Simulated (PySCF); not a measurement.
`C=Cc1nncc(C)c1[SiH3]`: 4 charge schemes on one density

Compound: C7H10N2Si.
Structure used (GFN2-xTB), in Å, numbered top down from 1:
```
atom  x, y, z in Å
C1     3.452   -0.122    0.440
C2     2.260    0.393    0.169
C3     1.027   -0.387    0.221
N4     1.171   -1.664    0.563
N5     0.153   -2.456    0.644
C6    -1.056   -2.002    0.386
C7    -1.320   -0.680    0.017
C8    -2.729   -0.261   -0.256
C9    -0.232    0.185   -0.075
Si10  -0.389    2.012   -0.560
H11    3.547   -1.159    0.714
H12    4.351    0.469    0.397
H13    2.154    1.433   -0.108
H14   -1.852   -2.729    0.476
H15   -3.027    0.540    0.419
H16   -2.827    0.105   -1.277
H17   -3.407   -1.100   -0.120
H18   -1.778    2.382   -0.822
H19    0.387    2.227   -1.784
H20    0.106    2.824    0.553
```

Density: PBE0/pcSseg-1 (PySCF); schemes: Mulliken, IAO, Hirshfeld and ESP-fitted. The structure is a single GFN2-xTB conformer in the gas phase; no vibrational or solvent corrections.

Question: Which atoms carry the lowest charge in the Mulliken, IAO, Hirshfeld and ESP-fitted schemes?

Answer: The schemes don't all agree: Mulliken C7 (-0.374); IAO C8 (-0.429); Hirshfeld C8 (-0.113); ESP-fitted C8 (-0.822).

Question: At which atom do the 4 schemes differ most?

Answer: At C8: from -0.822 (ESP-fitted) to -0.113 e (Hirshfeld), 0.709 e apart.

Question: What partial charge does each atom carry?

Answer: In e:

| atom | environment | Mulliken | IAO | Hirshfeld | ESP-fitted |
| --- | --- | --- | --- | --- | --- |
| C1 | terminal =CH2 carbon | -0.043 | -0.267 | -0.073 | -0.092 |
| C2 | alkene CH carbon | -0.305 | -0.161 | -0.056 | -0.645 |
| C3 | substituted aromatic carbon | +0.193 | +0.119 | +0.053 | +0.700 |
| N4 | pyridine-type nitrogen | -0.281 | -0.171 | -0.090 | -0.176 |
| N5 | pyridine-type nitrogen | -0.210 | -0.139 | -0.105 | -0.469 |
| C6 | aromatic CH next to a ring nitrogen | +0.208 | -0.052 | -0.001 | +0.310 |
| C7 | substituted aromatic carbon | -0.374 | +0.029 | +0.019 | +0.188 |
| C8 | benzylic-type carbon | -0.148 | -0.429 | -0.113 | -0.822 |
| C9 | substituted aromatic carbon | -0.231 | -0.288 | -0.091 | -0.356 |
| Si10 | SiH3 silicon | +0.509 | +0.573 | +0.312 | +0.336 |
| H11 | vinylic hydrogen | +0.138 | +0.177 | +0.046 | +0.079 |
| H12 | vinylic hydrogen | +0.116 | +0.157 | +0.054 | +0.143 |
| H13 | vinylic hydrogen | +0.111 | +0.140 | +0.041 | +0.258 |
| H14 | aromatic hydrogen | +0.085 | +0.158 | +0.054 | +0.049 |
| H15 | methyl hydrogen | +0.149 | +0.160 | +0.051 | +0.252 |
| H16 | methyl hydrogen | +0.149 | +0.161 | +0.051 | +0.252 |
| H17 | methyl hydrogen | +0.124 | +0.153 | +0.052 | +0.216 |
| H18 | Si–H hydrogen | -0.076 | -0.108 | -0.068 | -0.067 |
| H19 | Si–H hydrogen | -0.057 | -0.106 | -0.069 | -0.077 |
| H20 | Si–H hydrogen | -0.057 | -0.106 | -0.069 | -0.078 |

Mean size of the charges over all atoms: ESP-fitted 0.278 e, IAO 0.183 e, Mulliken 0.178 e, Hirshfeld 0.074 e. Each set sums to the total charge, 0, to within 0.001 e. The Hirshfeld scheme divides the density at each point in proportion to the densities of the neutral, spherically averaged free atoms. The ESP scheme fits charges at the nuclei, held to the total charge, to the electrostatic potential on points at 1.4 to 2.0 times the van der Waals radii.

Question: How many electrons does the IAO scheme count on C6?

Answer: Z − q = 6 − (-0.052) = 6.052.

Question: How closely do the schemes follow one another over all atoms?

Answer: Correlation coefficient and root-mean-square difference: IAO with Hirshfeld 0.95, 0.134 e; Mulliken with Hirshfeld 0.80, 0.147 e; Mulliken with IAO 0.77, 0.146 e; IAO with ESP-fitted 0.75, 0.239 e; Mulliken with ESP-fitted 0.69, 0.259 e; Hirshfeld with ESP-fitted 0.68, 0.297 e.

Timing: the PBE0/pcSseg-1 NMR shielding run behind this (20 atoms in its input) took 42 s on one thread (processor not recorded).
